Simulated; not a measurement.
Total energies of MoCp(NO)2H (C₅H₆MoN₂O₂) from the program at PBE-D4/def2-TZVP, gas phase (1 Eh = 27.2114 eV = 2625.5 kJ/mol). The reference geometry is relaxed at PBE0-D4/def2-SVP.

```xyz
16

Mo    0.5585   -0.6493   -0.1816
C    -0.9199    0.3585    1.3816
C    -1.6155    0.1914    0.1494
C    -0.9833    1.0090   -0.8256
C     0.1035    1.6828   -0.1966
C     0.1398    1.2783    1.1637
H    -1.1617   -0.1267    2.3265
H    -2.4876   -0.4411   -0.0125
H    -1.2851    1.1142   -1.8670
H     0.7825    2.3893   -0.6726
H     0.8536    1.6181    1.9116
N     1.5310   -0.9037   -1.6885
O     2.1030   -1.0116   -2.6932
N     0.3441   -2.4257    0.1007
O     0.1231   -3.5499    0.2894
H     1.9139   -0.5336    0.8147
```

```csv
state,geometry,energy (Eh)
charge 0 singlet,reference,-522.04240
charge 1 doublet,reference,-521.75191
charge 0 triplet,relaxed at PBE0-D4/def2-SVP,-522.00198
free Mo atom (septet),–,-68.12409
free C atom (triplet),–,-37.79597
free H atom (doublet),–,-0.49962
free N atom (quartet),–,-54.53214
free O atom (triplet),–,-75.00967
```

In the def2 sets Mo takes a core potential; there is no spin–orbit coupling.

Q: Work out the vertical ionisation energy to the doublet.

A: E(charge 1 doublet) − E(charge 0 singlet) = -521.75191 − (-522.04240) = 0.29049 Eh = 7.90 eV. For comparison, −ε of the highest occupied level is 5.28 eV at this level, 2.62 eV less.

Q: Which of the charge 0 states is lowest, and how far above it are the others?

A: The singlet. triplet: -522.00198 − (-522.04240) = 0.04042 Eh = 106.1 kJ/mol.

Q: What is the binding energy per atom against free atoms?

A: Atoms: 1 × (-68.12409) + 5 × (-37.79597) + 6 × (-0.49962) + 2 × (-54.53214) + 2 × (-75.00967) = -519.18528 Eh. Binding: -519.18528 − (-522.04240) = 2.85712 Eh = 77.75 eV, or 4.86 eV for each of 16 atoms (no zero-point energy, no counterpoise term).

Timing: 3 timed runs behind this (PBE-D4/def2-TZVP single point; inputs of 16 atoms) took 7 to 15 s of wall time each, on 4 threads of Arm Neoverse V2. Launch command: `dft run in.yaml --threads 4 --pin off --events-out ev --progress --plain --max-ram 4787MiB`. The hosts were shared, and the program was a development build.
